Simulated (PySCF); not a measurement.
HF3Si, singlet, at a GFN2-xTB geometry. Base run: CASSCF(2,4)/6-31G* (PySCF).

The PySCF input:
```python
from pyscf import gto, scf, mcscf
import numpy

mol = gto.M(
    atom='''
Si    0.065399   -0.100661    0.347470
F    -0.348450    1.417628    0.204241
F     1.314454   -0.286518   -0.602427
F    -1.103223   -0.919902   -0.330877
H     0.319395   -0.491611    1.696983
''',
    basis='6-31g*',
    charge=0,
    spin=0,
    verbose=4,
)

mf = scf.RHF(mol)
mf.kernel()
mc = mcscf.CASSCF(mf, 4, 2)
mc.fix_spin_(ss=0.0)
mc.kernel()
occ = numpy.linalg.eigvalsh(mc.fcisolver.make_rdm1(mc.ci, mc.ncas, mc.nelecas))[::-1]
ss = mc.fcisolver.spin_square(mc.ci, mc.ncas, mc.nelecas)[0]
print('natural occupations', occ.round(4), ' <S^2>', round(ss, 4))
```

Variants of this job, named by their change:

```tsv
change	ΔE vs base (kcal/mol)	natural occupations	<S^2> of the state	core-seconds (rough)	outcome
base	0.000	1.98 0.01 0.00 0.00	0.00	6	converged
state_average = 2 states	2.65	-	-	7	converged
orbitals = fixed (CASCI); correction = SC-NEVPT2	[?]	2.00 0.00 0.00 0.00	0.00	1	converged
active space = 4 electrons, 4 orbitals	[?]	[?]	0.00	20	converged
correction = SC-NEVPT2	[?]	1.98 0.01 0.00 0.00	0.00	7	converged
active space = 8 electrons, 7 orbitals	-	-	-	-	not converged
active space = 4 electrons, 5 orbitals	-9.90	1.99 1.98 0.02 0.01 0.00	0.00	30	converged
active space = 8 electrons, 9 orbitals	-40.49	1.99 1.99 1.98 1.98 0.02 0.02 0.01 0.01 0.00	0.00	40	converged
orbitals = fixed (CASCI)	10.43	2.00 0.00 0.00 0.00	0.00	0.8	converged
fix_spin_ = off	0.000	1.98 0.01 0.00 0.00	0.00	7	converged
solver = newton	0.000	1.98 0.01 0.00 0.00	0.00	6	converged
```

Task: Complete the blanks.

Result: 
- orbitals = fixed (CASCI); correction = SC-NEVPT2, ΔE vs base (kcal/mol): -369.0
- active space = 4 electrons, 4 orbitals, ΔE vs base (kcal/mol): -19.41
- active space = 4 electrons, 4 orbitals, natural occupations: 1.99 1.98 0.02 0.01
- correction = SC-NEVPT2, ΔE vs base (kcal/mol): -363.2

Active orbitals are taken around the Fermi level unless the row says otherwise; CASSCF can end in different local minima, and two programs can end on different orbitals. State-averaged rows give the lowest state.
